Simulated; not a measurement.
Two isomers of CH8OSi3: A = `C1O[SiH2][SiH2][SiH2]1`, B = `[SiH3][SiH]1OC[SiH2]1`.

Gas-phase electronic energies from the program, PBE0-D4/def2-TZVP geometries. CBS: MP2 limit from def2 TZ/QZ plus the TZ coupled-cluster correction, frozen cores. Functionals use def2-TZVPP. B3LYP here is the variant with VWN-RPA as its local correlation; programs differ in this.

(1) Which isomer does CCSD(T)/CBS put lower? Give the gap. (Estimate.)

(2) Give E(B) − E(A) in kJ/mol with r2SCAN-D4, PBE0-D4, CCSD/def2-TZVPP, ωB97M-V, PBE-D4, B3LYP, CCSD(T)/def2-TZVPP. (Best estimate.)

(3) Does the order hold for the free energy at 298.15 K (harmonic terms from PBE0-D4)? (An estimate is asked.)

Largest T1 diagnostic: 0.014.

Answers

(1) The program gave: A, by 70.5 kJ/mol.

(2) The program gave: r2SCAN-D4 71.9, PBE0-D4 70.8, CCSD/def2-TZVPP 69.0, ωB97M-V 69.1, PBE-D4 67.3, B3LYP 64.1, CCSD(T)/def2-TZVPP 69.2. None reverses the order clearly.

(3) The program gave: Yes: G(B) − G(A) = +62.5 kJ/mol. Modes under 60 cm⁻¹, often nearly free rotors, make the harmonic entropy too high.

From PBE to PBE0 (25 % exact exchange), in def2-TZVPP and without D4, E(B) − E(A) moves by +4.0 kJ/mol. Leaving LDA and LC-ωPBE aside and taking each functional with its dispersion term where it has one, the values, not all of them listed here, spread over 7.0 kJ/mol, from BLYP-D4 to r2SCAN0-D4. LDA lies +10.6 kJ/mol from PBE without D4.

Wall-clock times of runs on species here (13 atoms): BLYP-D4/def2-TZVPP single point (2 runs), 1.7 to 2.7 s each; r2SCAN0-D4/def2-TZVPP single point (2 runs), 3.9 to 6 s each; wB97M-V/def2-TZVPP single point (2 runs), 14 to 18 s each; CCSD(T)/def2-TZVPP single point (2 runs), 3.1 to 4.7 min each. They ran on 4 threads of Arm Neoverse V1 or Intel Xeon Platinum 8375C (where recorded). Some hosts were shared with other jobs. The program was a development build.
